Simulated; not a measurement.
(2-cyanopyrimidin-4-yl)boronic acid (C₅H₄BN₃O₂), SMILES OB(c1ccnc(C#N)n1)O. Heavy atoms are numbered as in [N:1]#[C:2][c:3]1[n:4][cH:5][cH:6][c:7]([B:8]([OH:9])[OH:10])[n:11]1.

Method: PBE0-D3(BJ)/def2-SVP run with an electronic-structure code.

Bond lengths of the relaxed neutral molecule (Å): N1–C2 1.157, C2–C3 1.448, C3–N4 1.331, C3–N11 1.328, N4–C5 1.327, C5–C6 1.394, C6–C7 1.397, C7–B8 1.602, C7–N11 1.344, B8–O9 1.343, B8–O10 1.354.

Task: How do the bond lengths change in the relaxed anion? (An estimate is asked for; the answer gives what the named calculation found.)

Result: 
```
bond    neutral (Å)  anion (Å)
------  -----------  ---------
N1–C2         1.157      1.165
C2–C3         1.448      1.440
C3–N4         1.331      1.377
C3–N11        1.328      1.319
N4–C5         1.327      1.347
C5–C6         1.394      1.376
C6–C7         1.397      1.450
C7–B8         1.602      1.544
C7–N11        1.344      1.358
B8–O9         1.343      1.369
B8–O10        1.354      1.384
```
